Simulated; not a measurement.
NaC₄⁺. Total charge 1; singlet. Geometry relaxed at r2SCAN-D4/def2-SVP.

```xyz
5

Na    1.233   -1.329    2.374
C    -0.821    0.889   -1.580
C     0.316    0.187   -0.985
C     0.195   -0.215    0.374
C    -0.922    0.468   -0.183
```

The restricted singlet is unstable towards broken spin symmetry at other levels; at r2SCAN-D4/def2-SVP this wasn't settled. The geometry of the singlet was relaxed on an unsound state (restricted singlet, unstable towards broken spin symmetry at other levels and untested here). The structure comes from a short search, and lower isomers may exist.

Estimate the harmonic wavenumbers at RKS r2SCAN-D4/def2-SVP (unscaled). Is this a minimum?

99, 103, 194, 326, 584, 962, 1126, 1301, 1492 cm⁻¹. Yes, no mode is imaginary beyond noise. Zero-point energy 37.0 kJ/mol. Run time 7.5 s (4 threads of AMD EPYC 9R45 on a shared host).
